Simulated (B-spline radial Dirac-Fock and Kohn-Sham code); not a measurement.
## Electron momentum distribution of Fr¹³⁺: Compton profiles

System: the Fr¹³⁺ ion, 1s2 2s2 2p6 3s2 3p6 3d10 4s2 4p6 4d10 4f14 5s2 5p6 5d6.

Input file task.json (cfg lists n, l and occupation; rrms is the nuclear radius in fm):

```json
{"items": [{
  "Z": 87,
  "q": 13,
  "cfg": [[1, 0, 2], [2, 0, 2], [2, 1, 6], [3, 0, 2], [3, 1, 6], [3, 2, 10], [4, 0, 2], [4, 1, 6], [4, 2, 10], [4, 3, 14], [5, 0, 2], [5, 1, 6], [5, 2, 6]],
  "A": 223,
  "rrms": 5.6951,
  "do": ["scatter"],
  "s": [0.0, 0.05, 0.1, 0.15, 0.2, 0.25, 0.3, 0.35, 0.4, 0.45, 0.5, 0.6, 0.7, 0.8, 0.9, 1.0, 1.1, 1.2, 1.4, 1.6, 1.8, 2.0, 2.5, 3.0, 3.5, 4.0, 5.0, 6.0],
  "pz": [0, 0.1, 0.14, 0.2, 0.29, 0.42, 0.59, 0.85, 1.2, 1.7, 2.5, 3.5, 5.0, 7.2, 10.0, 15.0, 21.0, 30.0, 43.0, 61.0, 87.0],
  "hv_scatter": [5000, 17479.3, 20000, 30000, 100000, 200000, 500000, 1000000]
}]}
```

Launch: `python xray_run.py task.json out`

Model: the impulse approximation on relativistic Hartree-Fock (Dirac-Fock) wave functions, averaged over the configuration. Program: a radial atomic solver. pz is in atomic units of momentum; subshell profiles are per electron, for a selection of subshells; open shells are spread over both j values by their weights.

```tsv
pz	J total	J 3p3/2	J 4d3/2	J 4f5/2	J 5d5/2
0	5.485	0.0407	0.0646	0.0525	0.155
0.29	5.466	0.0407	0.0646	0.0525	0.155
0.42	5.445	0.0407	0.0646	0.0525	0.155
0.59	5.406	0.0407	0.0646	0.0525	0.155
0.85	5.316	0.0407	0.0646	0.0525	0.155
1.2	5.134	0.0407	0.0646	0.0525	0.153
1.7	4.747	0.0406	0.0646	0.0525	0.142
2.5	3.940	0.0405	0.0640	0.0524	0.102
3.5	3.079	0.0400	0.0615	0.0517	0.0427
5	2.382	0.0382	0.0514	0.0478	0.00873
7.2	1.651	0.0327	0.0289	0.0358	0.00640
10	0.9959	0.0226	0.00903	0.0195	0.00270
15	0.4922	0.00767	0.00240	0.00503	0.000456
21	0.2517	0.00211	0.00206	0.000920	0.000389
30	0.1107	0.00169	0.000761	8.67e-05	0.000141
43	0.04325	0.000947	0.000126	4.83e-06	2.14e-05
61	0.01634	0.000253	1.31e-05	< 1e-6	1.97e-06
87	0.005905	4.02e-05	< 1e-6	< 1e-6	< 1e-6
```

J(0) = 5.485. The 5p3/2 subshell gives the largest part, 14 %.

Mean momentum ⟨p⟩ by subshell (a.u.): 1s1/2 100, 2s1/2 35.7, 2p1/2 46.6, 2p3/2 38.7, 3s1/2 17.9, 3p1/2 21.3, 3p3/2 18.9, 3d3/2 22.7, 3d5/2 22.0, 4s1/2 9.45, 4p1/2 10.6, 4p3/2 9.66, 4d3/2 10.8, 4d5/2 10.5, 4f5/2 11.3, 4f7/2 11.2, 5s1/2 4.63, 5p1/2 5.00, 5p3/2 4.60, 5d3/2 4.77, 5d5/2 4.65.

Values without a named source are computed, but for edge energies of neutral atoms, which are taken from tables.
